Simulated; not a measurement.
CH7NSSi2 can be A, `NC(=S)[SiH2][SiH3]`, or B, `[SiH3][SiH]1NCS1`.

Computed with an electronic-structure code on PBE0-D4/def2-TZVP structures; ΔE is electronic, products minus reactants. CCSD(T)/CBS is the MP2 limit (def2-TZVPP, def2-QZVPP) plus CCSD(T) − MP2 in def2-TZVPP, frozen cores. DFT in def2-TZVPP. B3LYP here is the variant with VWN-RPA as its local correlation; programs differ in this. Each species was taken in one conformer, which may not be the lowest.

**Question.** Which is lower in electronic energy at CCSD(T)/CBS, and by how much? (An estimate is asked.)

**Answer.** Computed: B, by 75.5 kJ/mol.

**Question.** Give E(B) − E(A) in kJ/mol with r2SCAN-D4, B3LYP, MP2/def2-TZVPP, ωB97M-V, B2PLYP, CCSD/def2-TZVPP, PBE-D4. (Estimate.)

**Answer.** The calculation gave: r2SCAN-D4 -61.2, B3LYP -55.1, MP2/def2-TZVPP -78.3, ωB97M-V -74.4, B2PLYP -62.0, CCSD/def2-TZVPP -78.0, PBE-D4 -57.3. None reverses the order clearly.

Largest T1 diagnostic: 0.017.

From PBE to PBE0 (25 % exact exchange), in def2-TZVPP and without D4, E(B) − E(A) moves by −17.4 kJ/mol.

Wall times of runs on species here (12 atoms): PBE-D4/def2-TZVPP single point (2 runs), 3.5 to 3.6 s each; CCSD(T)/def2-TZVPP single point (2 runs), 3.8 min each. They ran on 4 threads of Arm Neoverse V1. The hosts were shared with other jobs. The program was a development build.
